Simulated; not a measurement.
Species: Si. Configuration: [Ne] 3s1.5 3p2.5 (fractional occupations, a model configuration). Method: Dirac Kohn-Sham, LDA (Slater exchange, Perdew-Wang correlation), spin-unpolarised, spherical densities, point nucleus; open shells fill j = l - 1/2 first; computed with a radial shooting solver on a logarithmic mesh with Libxc functionals.

Normalised radial functions P(r) = r R(r) (large component), r in bohr:

r         1s1/2    3p1/2
0.01484  1.2301   0.0043
0.01963  1.5202   0.0072
0.02618  1.8483   0.0121
0.03464  2.1716   0.0199
0.0462   2.4651   0.0326
0.06163  2.6558   0.0521
0.08154  2.6731   0.0796
0.1088   2.4614   0.1183
0.1439   2.0280   0.1649
0.1919   1.4259   0.2163
0.2539   0.8338   0.2566
0.3387   0.3697   0.2670
0.4481   0.1204   0.2237
0.5977   0.0243   0.1078
0.7972   0.0027  -0.0773
1.055    0.0002  -0.2935
1.407    0.0000  -0.4967
1.861    0.0000  -0.6134
2.483    0.0000  -0.6071
3.285    0.0000  -0.4889
4.381    0.0000  -0.3121
5.797    0.0000  -0.1557
7.732    0.0000  -0.0548
10.31    0.0000  -0.0127
13.64    0.0000  -0.0019
18.2     0.0000  -0.0001
24.08    0.0000  0.0000

1s1/2: eigenvalue -1779.1 eV, 0 radial nodes, <r> = 0.112 bohr, 90 % of the charge inside 0.200 bohr. 3p1/2: eigenvalue -4.472 eV, 1 radial node at r = 0.714 bohr, <r> = 2.74 bohr, 90 % of the charge inside 4.36 bohr.

Cost: the calculation behind this took 0.13 s of wall time on one thread (processor not recorded).
